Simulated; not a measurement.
Reactions of ClFH$_{4}$N$_{2}$Si (`N[Si](N)(F)Cl`).

Isolated molecules relaxed with PBE0-D4/def2-TZVP; ΔE leaves out vibrations. CCSD(T)/CBS is the MP2 limit (def2-TZVPP, def2-QZVPP) plus CCSD(T) − MP2 in def2-TZVPP, frozen cores. This one scheme is used for every species. DFT in def2-TZVPP. def2 core potentials past Kr. For Se, Sn outer-core shells are correlated without core-valence functions, which leaves a few kJ/mol of doubt a bond. Scalar relativity is left out up to krypton. Each species was taken in one conformer, which may not be the lowest.

```csv
reaction,RPA@PBE/def2-TZVPP (kJ/mol),B2PLYP (kJ/mol),HF/CBS(def2) (kJ/mol),MP2/CBS(def2) (kJ/mol),CCSD(T)/CBS(def2) (kJ/mol)
`N[Si](N)(F)Cl` + `N#[C][Sn]([F])([Cl])[Cl]` → `N#C[Si](N)(N)Cl` + `[F][Sn]([F])([Cl])[Cl]`,76,68,76,70,71
`N[Si](N)(F)Cl` + `N[SiH]([SiH3])Cl` → `N[Si](F)([SiH3])Cl` + `N[SiH](N)Cl`,14,13,14,13,13
`N[Si](N)(F)Cl` + `N[SiH2][SeH]` → `N[Si](N)(N)Cl` + `F[SiH2][SeH]`,15,15,17,14,14
`N[Si](N)(F)Cl` + H₂O → `N[Si](N)(O)Cl` + H–F,42,44,51,39,42
```

Largest T1 diagnostic: 0.013, for `N#[C][Sn]([F])([Cl])[Cl]`.

Wall-clock times of runs on species here (2 to 11 atoms): CCSD(T)/def2-QZVPP single point (2 runs), 0.75 to 1.4 s each on 2 threads; PBE0-D4/def2-TZVP vibrational analysis (13 runs), 0.8 s to 3.4 min each on 2 to 4 threads. They ran on various AMD EPYC, Arm Neoverse and Intel Xeon processors (where recorded). Some hosts were shared, and the program was a development build.
